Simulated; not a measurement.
Fractional charge and spin in the 7s shell of dubnium: the spin-up occupation runs from 0 to 1 and the spin-down occupation from 0 to 1; the fullest corner is Db+, [Rn] 5f14 6d(up 1, down 1) 7s(up 1, down 1). Calculated with a radial shooting solver on a logarithmic mesh with Libxc functionals: scalar-relativistic Kohn-Sham, LDA (Slater exchange, Perdew-Wang correlation), spin-polarised, spherical densities, finite nucleus; Fermi nuclear charge, rms radius of each element as measured or else 0.836 A^(1/3) + 0.57 fm. Energy (eV) minus the two flat planes that join the four corners (they meet along the diagonal where the two added fractions sum to one electron); zero is where a piecewise linear energy would lie.

down \ up       0    0.25     0.5    0.75       1
0           0.000  -0.701  -0.935  -0.701   0.000
0.25       -0.701  -0.883  -0.604   0.138  -0.656
0.5        -0.935  -0.604   0.183  -0.570  -0.873
0.75       -0.701   0.138  -0.570  -0.832  -0.652
1           0.000  -0.656  -0.873  -0.652   0.000

Corners above the fullest one (they belong to Db2+ and the next ion): (up 1, down 0) 17.095 eV, (up 0, down 1) 17.095 eV, (up 0, down 0) 42.167 eV. With half an added electron in each spin the energy lies 0.183 eV from the planes, and with half an added electron in spin up alone -0.935 eV. The planes are only a guide here: the flat-plane condition holds for ground states with one frontier orbital, while this shell lies below other occupied shells, so the corners above the fullest one are inner-hole states and not the ground states of those ions.

Timing: 15 timed runs behind this took 0.33 to 0.48 s of wall time each (median 0.36 s), on one thread (processor not recorded).
